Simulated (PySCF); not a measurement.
Isomers of [C5H9N2S]+. Level of theory: TDDFT wB97X-D/def2-SVPD, vertical, gas phase, core orbitals frozen in the response (PySCF). Geometries: GFN2-xTB; one conformer of each isolated species. Triplets are in the Tamm–Dancoff approximation. Ions are computed without counter-ions or solvent.

Question: Rank by computed lowest triplet energy, highest first.
A. `CSc1c([nH]c[nH+]1)C`
B. `CSCc1c[nH+]c[nH]1`
C. `Cn1cc(S)c[n+]1C`
D. `C[n+]1ccn(CS)c1`
E. `CCc1nsc[n+]1C`

Answer: D (4.58 eV), B (4.26 eV), E (3.92 eV), A (3.76 eV), C (3.59 eV).

```tsv
SMILES	T1 (eV)	first f ≥ 0.01 (nm)	LUMO (eV)	f (S1)	α (au)	S1 (eV)	S1 mainly
C[n+]1ccn(CS)c1	4.58	199	-3.53	0.003	85.5	5.22	H→L (81%)
CSCc1c[nH+]c[nH]1	4.26	203	-3.59	0.009	86.2	4.64	H→L (68%)
CCc1nsc[n+]1C	3.92	219	-5.08	0.003	81.9	5.48	H-1→L (88%)
CSc1[nH+]c[nH]c1C	3.76	253	-3.37	0.134	87.1	4.89	H→L (96%)
Cn1cc(S)c[n+]1C	3.59	266	-3.80	0.048	87.8	4.67	H→L (98%)
```

H and L stand for HOMO and LUMO.

Run times: 5 timed runs behind this (TDDFT wB97X-D/def2-SVPD; inputs of 17 atoms) needed 53 to 67 s of wall time each (median 57 s), on one thread of Arm Neoverse V1 or Intel Xeon Platinum 8581C. The hosts were shared with other jobs.
